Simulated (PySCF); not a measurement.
# Finite-field polarisability of Ar²⁺ (argon, charge +2)

[Ne] 3s2 3p4, high-spin 3P determinant. All numbers are calculated (PySCF 2.14, the non-relativistic Hamiltonian (point nucleus), in aug-cc-pwCVDZ). Frozen: [Ne]. Energy changes in a uniform field (μhartree):

| axis | F (au) | HF | MP2 | CCSD | CCSD(T) |
| --- | --- | --- | --- | --- | --- |
| x | 0.0064 | -99.428 | -97.297 | -96.726 | -96.791 |
| x | 0.0128 | -397.723 | -389.201 | -386.923 | -387.187 |
| y | 0.0065 | -99.562 | -99.221 | -99.542 | -99.610 |
| y | 0.013 | -398.277 | -396.916 | -398.202 | -398.474 |

By symmetry the remaining axis equals x.

Derive α along x at CCSD(T) from the two fields.

With ΔE = −αF²/2 − γF⁴/24, α = −(16 ΔE(F) − ΔE(2F))/(6F²) = 4.726 bohr³.

And the mean polarisability at each level?

The components xx, yy, zz at CCSD(T) are 4.726, 4.715, 4.726, the third axis being equal by symmetry to one of the two computed. Means: HF 4.808, MP2 4.733, CCSD 4.719, CCSD(T) 4.722 bohr³.

A double-zeta set is small for polarisabilities.
